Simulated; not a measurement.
Computed with an electronic-structure code on PBE0-D4/def2-TZVP structures; ΔE is electronic, products minus reactants. CBS: MP2 limit from def2 TZ/QZ plus the TZ coupled-cluster correction, frozen cores. Functionals use def2-TZVPP. B3LYP here is the variant with VWN-RPA as its local correlation; programs differ in this. For Ge outer-core shells are correlated without core-valence functions, which leaves a few kJ/mol of doubt a bond. Scalar relativity is left out up to krypton. Each species was taken in one conformer, which may not be the lowest.

Consider the germylene loss: `C[O][AlH][GeH3]` → `C[O][AlH2]` + `[GeH2]`.

`C[O][AlH][GeH3]`:

Z-matrix (Å, degrees):
```
C
O 1 1.397
H 1 1.095 2 110.0
H 1 1.095 2 110.0 3 -118.7
H 1 1.098 2 112.6 3 120.6
Al 2 1.686 1 135.5 3 -120.8
Ge 6 2.477 2 119.2 1 -0.1
H 6 1.580 2 115.8 1 180.0
H 7 1.543 6 111.6 2 -118.2
H 7 1.543 6 111.7 2 123.1
H 7 1.542 6 113.5 2 2.4
```

`C[O][AlH2]`:

```xyz
8

C     0.982   -0.483    0.628
O    -0.327    0.001    0.552
Al   -1.283    0.606   -0.698
H     1.562    0.112    1.341
H     1.499   -0.454   -0.340
H     0.980   -1.520    0.981
H    -0.666    0.692   -2.156
H    -2.746    1.046   -0.307
```

`[GeH2]`:

Z-matrix (Å, degrees):
```
Ge
H 1 1.595
H 1 1.594 2 90.6
```

| level | ΔE (eV) | difference from CCSD(T)/CBS |
| --- | --- | --- |
| PBE-D4 | 2.15 | 0.06 |
| B2PLYP | 1.97 | -0.12 |
| PBE | 2.08 | -0.01 |
| B3LYP | 1.81 | -0.28 |
| HF/def2-TZVPP | 1.70 | -0.39 |
| CCSD/def2-TZVPP | 2.06 | -0.03 |
| CCSD(T)/def2-TZVPP | 2.12 | 0.03 |
| SCS-MP2/def2-QZVPP | 2.05 | -0.04 |
| HF/CBS(def2) | 1.68 | -0.41 |
| CCSD/CBS(def2) | 2.03 | -0.06 |
| CCSD(T)/CBS | 2.09 | 0 |

Largest T1 diagnostic among the species: 0.013.

From PBE to PBE0 (25 % exact exchange), in def2-TZVPP and without D4, ΔE moves by +0.08 eV. In def2-TZVPP, CCSD(T) changes the Hartree–Fock value by +0.42 eV (the triples alone add +0.06 eV) and MP2 changes it by +0.53 eV. The D4 term adds +0.11 eV with B3LYP and +0.06 eV with PBE0; it sums over pairs of atoms, weighted by their polarisabilities, and B3LYP, whose exchange is more repulsive, gets the larger term.

CCSD(T)/CBS has its own doubt, a few kJ/mol and more with outer-core shells, so smaller differences from it don't rank the levels.

Wall-clock times of runs on species here (3 to 11 atoms): PBE-D4/def2-TZVPP single point (3 runs), 0.6 to 2.7 s each on 2 to 4 threads; PBE0-D4/def2-TZVPP single point (3 runs), 0.55 to 3.6 s each on 2 to 4 threads; CCSD(T)/def2-QZVPP single point, 6.5 s on 2 threads; CCSD(T)/def2-TZVPP single point (3 runs), 1.2 s to 3.1 min each on 2 to 4 threads; MP2/def2-QZVPP single point (2 runs), 4.7 to 25 s each on 4 threads; PBE0-D4/def2-TZVP vibrational analysis (2 runs), 3 to 27 s each on 2 to 4 threads. They ran on Arm Neoverse V1 or Arm Neoverse V2 (where recorded). Some hosts were shared with other jobs. The program was a development build.
